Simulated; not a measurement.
Task: Species: neutral copernicium. Configuration: [Rn] 5f14 6d10 7s2 (a chosen configuration; the ground configuration is not known). All-electron calculation, non-relativistic Kohn-Sham, Tao-Mo meta-GGA, spin-polarised, spherical densities, point nucleus; meta-GGA in the generalised Kohn-Sham scheme; relativity is left out, which matters for an element this heavy. Program: a radial shooting solver on a logarithmic mesh with Libxc functionals. Some entries of the table are withheld. Estimate them.

orbital,occ.,eigenvalue (hartree),<1/r> (bohr^-1)
1s,2,(1),111.5
2s,2,-1002.944,26.64
2p,6,-976.2705,26.69
3s,2,-270.1397,10.68
3p,6,-256.5926,10.65
3d,10,-231.4487,10.63
4s,2,-76.12211,5.029
4p,6,-69.44944,4.963
4d,10,-56.95834,4.840
4f,14,-39.34988,(2)
5s,2,(3),2.481
5p,6,-15.60691,2.400
5d,10,-10.30554,2.227
5f,14,-3.51767,1.897
6s,2,(4),1.117
6p,6,-1.93929,1.022
6d,10,-0.45470,0.7787
7s,2,-0.17415,0.3634
7p,0,-0.04505,(5)

Result: 
(1) 1s eigenvalue (hartree): -5556.182
(2) 4f <1/r> (bohr^-1): 4.663
(3) 5s eigenvalue (hartree): -18.53033
(4) 6s eigenvalue (hartree): -2.89732
(5) 7p <1/r> (bohr^-1): 0.2640

The calculation behind this took 0.36 s on one thread (processor not recorded).
